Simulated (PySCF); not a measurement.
PySCF input for Br₂Ni, SMILES [Br][Ni-][Br] (connectivity only; charge and spin as stated), charge -1, multiplicity 2, PBE0/def2-TZVPD. The structure is a stationary point at B3LYP-D3(BJ)/def2-SVPD. The multiplicity is an assumed one; other spin states were not compared.

```python
import numpy as np
from pyscf import gto, scf, dft, lo
from pyscf.data import radii
from pyscf.prop.polarizability import uks as pol

mol = gto.M(
    atom='''
    Ni    0.00000000    0.00000000    0.00000000
    Br    0.00000000    0.00000000    2.29790382
    Br    0.00000000    0.00000000   -2.29790382
    ''',
    basis='def2-TZVPD',
    charge=-1,
    spin=1,
    max_memory=1600,
    verbose=4,
)
mf = dft.UKS(mol, xc='pbe0').density_fit(auxbasis='def2-universal-jkfit')
mf.grids.level = 3
mf.conv_tol = 1e-10
mf.max_cycle = 100
mf.kernel()
fine, coarse = mf.grids, dft.Grids(mol).set(level=1).build(with_non0tab=True)
for _ in range(3):  # follow internal instabilities
    mf.grids = coarse
    mo, _, stable, _ = mf.stability(return_status=True, nroots=4)
    mf.grids = fine
    if stable:
        break
    mf.kernel(mf.make_rdm1(mo, mf.mo_occ))
mf.analyze()

# [left out here: the lines that compute and print the populations, bond orders and multipoles]
```

It prints:

```
PySCF version 2.14.0

[INPUT] verbose = 4
[INPUT] num. atoms = 3
[INPUT] num. electrons = 99
[INPUT] charge = -1
[INPUT] spin (= nelec alpha-beta = 2S) = 1
[INPUT] symmetry False subgroup None
[INPUT] Mole.unit = angstrom
[INPUT] Symbol           X                Y                Z      unit          X                Y                Z       unit  Magmom
[INPUT]  1 Ni     0.000000000000   0.000000000000   0.000000000000 AA    0.000000000000   0.000000000000   0.000000000000 Bohr   0.0
[INPUT]  2 Br     0.000000000000   0.000000000000   2.297903820000 AA    0.000000000000   0.000000000000   4.342408880392 Bohr   0.0
[INPUT]  3 Br     0.000000000000   0.000000000000  -2.297903820000 AA    0.000000000000   0.000000000000  -4.342408880392 Bohr   0.0

nuclear repulsion = 592.413121577778
number of shells = 54
number of NR pGTOs = 319
number of NR cGTOs = 162
basis = def2-TZVPD
ecp = {}


[settings echo left out]
init E= -6652.95552659939
  alpha nocc = 50  HOMO = 0.0385044850977508  LUMO = 0.0564619152854744
  beta  nocc = 49  HOMO = 0.0317411770564012  LUMO = 0.0385044850977496

WARN: HOMO 0.0385044850977508 >= LUMO 0.0385044850977496

cycle= 1 E= -6626.46954614036  delta_E= 26.5  |g|=  6.1  |ddm|= 36.5
  alpha nocc = 50  HOMO = -2.50937821841377  LUMO = -2.5083378690614
  beta  nocc = 49  HOMO = -2.51792445760171  LUMO = -2.50834159608833
  HOMO = -2.50937821841  LUMO = -2.50834159609  gap/eV = 0.02821
cycle= 2 E= -6549.15749477518  delta_E= 77.3  |g|= 15.4  |ddm|= 36.9
  alpha nocc = 50  HOMO = -1.10012682653239  LUMO = -0.997274082393158

WARN: beta  nocc = 49  HOMO -1.09865741846094 >= LUMO -1.09865741846091


WARN: HOMO -1.09865741846094 >= LUMO -1.09865741846091

cycle= 3 E= -6604.09023976883  delta_E= -54.9  |g|= 12.9  |ddm|= 10.4
  alpha nocc = 50  HOMO = -0.912034085349002  LUMO = -0.846025294365764
  beta  nocc = 49  HOMO = -0.90999256137798  LUMO = -0.891616366555384
  HOMO = -0.909992561378  LUMO = -0.891616366555  gap/eV = 0.50004
[...]
spin_pop of  1 Br 4dx2-y2   -0.00005
spin_pop of  1 Br 5dxy     -0.00003
spin_pop of  1 Br 5dyz     -0.00003
spin_pop of  1 Br 5dz^2     0.00002
spin_pop of  1 Br 5dxz     -0.00009
spin_pop of  1 Br 5dx2-y2   -0.00004
spin_pop of  1 Br 6dxy     -0.00003
spin_pop of  1 Br 6dyz      0.00000
spin_pop of  1 Br 6dz^2     0.00002
spin_pop of  1 Br 6dxz     -0.00002
spin_pop of  1 Br 6dx2-y2   -0.00003
spin_pop of  1 Br 7dxy     -0.00001
spin_pop of  1 Br 7dyz     -0.00000
spin_pop of  1 Br 7dz^2     0.00002
spin_pop of  1 Br 7dxz     -0.00000
spin_pop of  1 Br 7dx2-y2   -0.00001
spin_pop of  1 Br 4f-3      0.00000
spin_pop of  1 Br 4f-2     -0.00001
spin_pop of  1 Br 4f-1     -0.00001
spin_pop of  1 Br 4f+0     -0.00002
spin_pop of  1 Br 4f+1     -0.00003
spin_pop of  1 Br 4f+2     -0.00000
spin_pop of  1 Br 4f+3      0.00000
spin_pop of  2 Br 1s       -0.00000
spin_pop of  2 Br 2s       -0.00000
spin_pop of  2 Br 3s        0.00000
spin_pop of  2 Br 4s        0.00003
spin_pop of  2 Br 5s        0.00004
spin_pop of  2 Br 6s        0.00003
spin_pop of  2 Br 7s        0.00003
spin_pop of  2 Br 2px       0.00000
spin_pop of  2 Br 2py       0.00000
spin_pop of  2 Br 2pz      -0.00000
spin_pop of  2 Br 3px       0.00000
spin_pop of  2 Br 3py       0.00000
spin_pop of  2 Br 3pz      -0.00000
spin_pop of  2 Br 4px       0.00014
spin_pop of  2 Br 4py       0.01647
spin_pop of  2 Br 4pz      -0.00303
spin_pop of  2 Br 5px      -0.00008
spin_pop of  2 Br 5py       0.00038
spin_pop of  2 Br 5pz       0.00000
spin_pop of  2 Br 6px      -0.00003
spin_pop of  2 Br 6py       0.00001
spin_pop of  2 Br 6pz      -0.00001
spin_pop of  2 Br 7px      -0.00001
spin_pop of  2 Br 7py      -0.00000
spin_pop of  2 Br 7pz       0.00003
spin_pop of  2 Br 3dxy     -0.00000
spin_pop of  2 Br 3dyz      0.00000
spin_pop of  2 Br 3dz^2     0.00000
spin_pop of  2 Br 3dxz      0.00000
spin_pop of  2 Br 3dx2-y2   -0.00000
spin_pop of  2 Br 4dxy     -0.00006
spin_pop of  2 Br 4dyz     -0.00000
spin_pop of  2 Br 4dz^2    -0.00011
spin_pop of  2 Br 4dxz     -0.00055
spin_pop of  2 Br 4dx2-y2   -0.00005
spin_pop of  2 Br 5dxy     -0.00003
spin_pop of  2 Br 5dyz     -0.00003
spin_pop of  2 Br 5dz^2     0.00002
spin_pop of  2 Br 5dxz     -0.00009
spin_pop of  2 Br 5dx2-y2   -0.00004
spin_pop of  2 Br 6dxy     -0.00003
spin_pop of  2 Br 6dyz      0.00000
spin_pop of  2 Br 6dz^2     0.00002
spin_pop of  2 Br 6dxz     -0.00002
spin_pop of  2 Br 6dx2-y2   -0.00003
spin_pop of  2 Br 7dxy     -0.00001
spin_pop of  2 Br 7dyz     -0.00000
spin_pop of  2 Br 7dz^2     0.00002
spin_pop of  2 Br 7dxz     -0.00000
spin_pop of  2 Br 7dx2-y2   -0.00001
spin_pop of  2 Br 4f-3      0.00000
spin_pop of  2 Br 4f-2     -0.00001
spin_pop of  2 Br 4f-1     -0.00001
spin_pop of  2 Br 4f+0     -0.00002
spin_pop of  2 Br 4f+1     -0.00003
spin_pop of  2 Br 4f+2     -0.00000
spin_pop of  2 Br 4f+3      0.00000
 ** Mulliken Spin Density (per atom)  **
spin density of  0 Ni =      0.97412
spin density of  1 Br =      0.01294
spin density of  2 Br =      0.01294
 ** Mulliken pop alpha/beta on meta-lowdin orthogonal AOs **
 ** Mulliken pop       alpha | beta **
pop of  0 Ni 1s        0.99999 | 0.99999
pop of  0 Ni 2s        0.99989 | 0.99989
pop of  0 Ni 3s        0.99968 | 0.99965
pop of  0 Ni 4s        0.30928 | 0.33547
pop of  0 Ni 5s        0.00368 | 0.00330
pop of  0 Ni 6s        0.00042 | 0.00043
pop of  0 Ni 2px       0.99998 | 0.99999
pop of  0 Ni 2py       0.99998 | 0.99999
pop of  0 Ni 2pz       0.99998 | 0.99999
pop of  0 Ni 3px       0.99993 | 0.99989
pop of  0 Ni 3py       0.99993 | 0.99992
pop of  0 Ni 3pz       0.99993 | 0.99990
pop of  0 Ni 4px       0.00530 | 0.00543
pop of  0 Ni 4py       0.00586 | 0.00589
pop of  0 Ni 4pz       0.00468 | 0.00421
pop of  0 Ni 5px       0.00009 | 0.00011
pop of  0 Ni 5py       0.00007 | 0.00012
pop of  0 Ni 5pz       0.00097 | 0.00084
pop of  0 Ni 6px       0.00001 | 0.00001
pop of  0 Ni 6py       0.00001 | 0.00001
pop of  0 Ni 6pz       0.00078 | 0.00073
pop of  0 Ni 3dxy      0.99895 | 0.99743
pop of  0 Ni 3dyz      0.99726 | 0.29291
pop of  0 Ni 3dz^2     0.93002 | 0.89963
pop of  0 Ni 3dxz      0.99560 | 0.99317
pop of  0 Ni 3dx2-y2    0.99889 | 0.73363
pop of  0 Ni 4dxy      0.00035 | 0.00119
pop of  0 Ni 4dyz      0.00076 | 0.00141
pop of  0 Ni 4dz^2     0.00052 | 0.00092
pop of  0 Ni 4dxz      0.00092 | 0.00166
pop of  0 Ni 4dx2-y2    0.00037 | 0.00116
pop of  0 Ni 5dxy      0.00037 | 0.00076
pop of  0 Ni 5dyz      0.00029 | 0.00048
pop of  0 Ni 5dz^2     0.00003 | 0.00005
pop of  0 Ni 5dxz      0.00038 | 0.00054
pop of  0 Ni 5dx2-y2    0.00032 | 0.00069
pop of  0 Ni 6dxy      0.00000 | 0.00001
pop of  0 Ni 6dyz      0.00022 | 0.00011
pop of  0 Ni 6dz^2     0.00051 | 0.00054
pop of  0 Ni 6dxz      0.00028 | 0.00032
pop of  0 Ni 6dx2-y2    0.00000 | 0.00002
pop of  0 Ni 4f-3      0.00001 | 0.00000
pop of  0 Ni 4f-2      0.00000 | 0.00001
pop of  0 Ni 4f-1      0.00002 | 0.00001
pop of  0 Ni 4f+0      0.00001 | 0.00001
pop of  0 Ni 4f+1      0.00000 | 0.00000
pop of  0 Ni 4f+2      0.00003 | 0.00001
pop of  0 Ni 4f+3      0.00000 | 0.00001
pop of  1 Br 1s        0.99999 | 0.99999
pop of  1 Br 2s        0.99965 | 0.99965
pop of  1 Br 3s        0.99964 | 0.99964
pop of  1 Br 4s        0.97551 | 0.97548
pop of  1 Br 5s        0.00127 | 0.00123
pop of  1 Br 6s        0.00090 | 0.00087
pop of  1 Br 7s        0.00041 | 0.00038
pop of  1 Br 2px       0.99999 | 0.99999
pop of  1 Br 2py       0.99999 | 0.99999
pop of  1 Br 2pz       0.99999 | 0.99999
pop of  1 Br 3px       0.99990 | 0.99990
pop of  1 Br 3py       0.99990 | 0.99990
pop of  1 Br 3pz       0.99988 | 0.99988
pop of  1 Br 4px       0.99261 | 0.99246
pop of  1 Br 4py       0.99218 | 0.97571
pop of  1 Br 4pz       0.89233 | 0.89536
pop of  1 Br 5px       0.00380 | 0.00388
pop of  1 Br 5py       0.00377 | 0.00339
pop of  1 Br 5pz       0.00119 | 0.00119
pop of  1 Br 6px       0.00031 | 0.00035
pop of  1 Br 6py       0.00029 | 0.00027
pop of  1 Br 6pz       0.00032 | 0.00033
pop of  1 Br 7px       0.00002 | 0.00003
pop of  1 Br 7py       0.00002 | 0.00003
pop of  1 Br 7pz       0.00014 | 0.00012
pop of  1 Br 3dxy      0.99998 | 0.99998
pop of  1 Br 3dyz      0.99997 | 0.99997
pop of  1 Br 3dz^2     0.99997 | 0.99997
pop of  1 Br 3dxz      0.99997 | 0.99997
pop of  1 Br 3dx2-y2    0.99998 | 0.99998
pop of  1 Br 4dxy      0.00013 | 0.00019
pop of  1 Br 4dyz      0.00113 | 0.00113
pop of  1 Br 4dz^2     0.00275 | 0.00286
pop of  1 Br 4dxz      0.00159 | 0.00214
pop of  1 Br 4dx2-y2    0.00012 | 0.00017
pop of  1 Br 5dxy      0.00003 | 0.00006
pop of  1 Br 5dyz      0.00023 | 0.00025
pop of  1 Br 5dz^2     0.00011 | 0.00009
pop of  1 Br 5dxz      0.00024 | 0.00033
pop of  1 Br 5dx2-y2    0.00003 | 0.00006
pop of  1 Br 6dxy      0.00002 | 0.00005
pop of  1 Br 6dyz      0.00014 | 0.00014
pop of  1 Br 6dz^2     0.00029 | 0.00028
pop of  1 Br 6dxz      0.00014 | 0.00016
pop of  1 Br 6dx2-y2    0.00002 | 0.00005
pop of  1 Br 7dxy      0.00000 | 0.00001
pop of  1 Br 7dyz      0.00005 | 0.00005
pop of  1 Br 7dz^2     0.00026 | 0.00024
pop of  1 Br 7dxz      0.00005 | 0.00005
pop of  1 Br 7dx2-y2    0.00000 | 0.00001
pop of  1 Br 4f-3      0.00000 | 0.00000
pop of  1 Br 4f-2      0.00001 | 0.00002
pop of  1 Br 4f-1      0.00010 | 0.00011
pop of  1 Br 4f+0      0.00030 | 0.00032
pop of  1 Br 4f+1      0.00012 | 0.00015
pop of  1 Br 4f+2      0.00001 | 0.00001
pop of  1 Br 4f+3      0.00000 | 0.00000
pop of  2 Br 1s        0.99999 | 0.99999
pop of  2 Br 2s        0.99965 | 0.99965
pop of  2 Br 3s        0.99964 | 0.99964
pop of  2 Br 4s        0.97551 | 0.97548
pop of  2 Br 5s        0.00127 | 0.00123
pop of  2 Br 6s        0.00090 | 0.00087
pop of  2 Br 7s        0.00041 | 0.00038
pop of  2 Br 2px       0.99999 | 0.99999
pop of  2 Br 2py       0.99999 | 0.99999
pop of  2 Br 2pz       0.99999 | 0.99999
pop of  2 Br 3px       0.99990 | 0.99990
pop of  2 Br 3py       0.99990 | 0.99990
pop of  2 Br 3pz       0.99988 | 0.99988
pop of  2 Br 4px       0.99261 | 0.99246
pop of  2 Br 4py       0.99218 | 0.97571
pop of  2 Br 4pz       0.89233 | 0.89536
pop of  2 Br 5px       0.00380 | 0.00388
pop of  2 Br 5py       0.00377 | 0.00339
pop of  2 Br 5pz       0.00119 | 0.00119
pop of  2 Br 6px       0.00031 | 0.00035
pop of  2 Br 6py       0.00029 | 0.00027
pop of  2 Br 6pz       0.00032 | 0.00033
pop of  2 Br 7px       0.00002 | 0.00003
pop of  2 Br 7py       0.00002 | 0.00003
pop of  2 Br 7pz       0.00014 | 0.00012
pop of  2 Br 3dxy      0.99998 | 0.99998
pop of  2 Br 3dyz      0.99997 | 0.99997
pop of  2 Br 3dz^2     0.99997 | 0.99997
pop of  2 Br 3dxz      0.99997 | 0.99997
pop of  2 Br 3dx2-y2    0.99998 | 0.99998
pop of  2 Br 4dxy      0.00013 | 0.00019
pop of  2 Br 4dyz      0.00113 | 0.00113
pop of  2 Br 4dz^2     0.00275 | 0.00286
pop of  2 Br 4dxz      0.00159 | 0.00214
pop of  2 Br 4dx2-y2    0.00012 | 0.00017
pop of  2 Br 5dxy      0.00003 | 0.00006
pop of  2 Br 5dyz      0.00023 | 0.00025
pop of  2 Br 5dz^2     0.00011 | 0.00009
pop of  2 Br 5dxz      0.00024 | 0.00033
pop of  2 Br 5dx2-y2    0.00003 | 0.00006
pop of  2 Br 6dxy      0.00002 | 0.00005
pop of  2 Br 6dyz      0.00014 | 0.00014
pop of  2 Br 6dz^2     0.00029 | 0.00028
pop of  2 Br 6dxz      0.00014 | 0.00016
pop of  2 Br 6dx2-y2    0.00002 | 0.00005
pop of  2 Br 7dxy      0.00000 | 0.00001
pop of  2 Br 7dyz      0.00005 | 0.00005
pop of  2 Br 7dz^2     0.00026 | 0.00024
pop of  2 Br 7dxz      0.00005 | 0.00005
pop of  2 Br 7dx2-y2    0.00000 | 0.00001
pop of  2 Br 4f-3      0.00000 | 0.00000
pop of  2 Br 4f-2      0.00001 | 0.00002
pop of  2 Br 4f-1      0.00010 | 0.00011
pop of  2 Br 4f+0      0.00030 | 0.00032
pop of  2 Br 4f+1      0.00012 | 0.00015
pop of  2 Br 4f+2      0.00001 | 0.00001
pop of  2 Br 4f+3      0.00000 | 0.00000
In total            50.00000 | 49.00000
 [note: PySCF takes these on meta-Lowdin orbitals]
 ** Mulliken atomic charges   ( Nelec_alpha | Nelec_beta ) **
charge of  0Ni =      0.46102  (    14.25655     13.28243 )
charge of  1Br =     -0.73051  (    17.87173     17.85878 )
charge of  2Br =     -0.73051  (    17.87173     17.85878 )

WARN: System has nonzero charge -1; the dipole moment is origin-dependent.
Location of origin: [0. 0. 0.]

Dipole moment(X, Y, Z, Debye): -0.00000,  0.00000,  0.00000
Mulliken charges [-0.0255 -0.4872 -0.4872] spin [0.9925 0.0038 0.0038]
lowdin charges [-0.4482 -0.2759 -0.2759] spin [0.9801 0.0099 0.0099]
meta_lowdin charges [ 0.461  -0.7305 -0.7305] spin [0.9741 0.0129 0.0129]
bond order Ni1-Br2: Mayer 0.854, Wiberg (Lowdin) 1.638
bond order Ni1-Br3: Mayer 0.854, Wiberg (Lowdin) 1.638
bond order Br2-Br3: Mayer 0.012, Wiberg (Lowdin) 0.189
dipole / D [-0.  0.  0.] traceless quadrupole (Buckingham) / D A [[ 1.33174e+01 -4.70000e-03 -1.00000e-04]
 [-4.70000e-03  1.44033e+01  2.07000e-02]
 [-1.00000e-04  2.07000e-02 -2.77206e+01]]
ESP charges [ 0.2031 -0.6015 -0.6015]
Isotropic polarizability 85.5354871492
Polarizability anisotropy 38.5747601602
```

The calculation finished and met its thresholds.

Cost: very roughly 9 core-minutes.
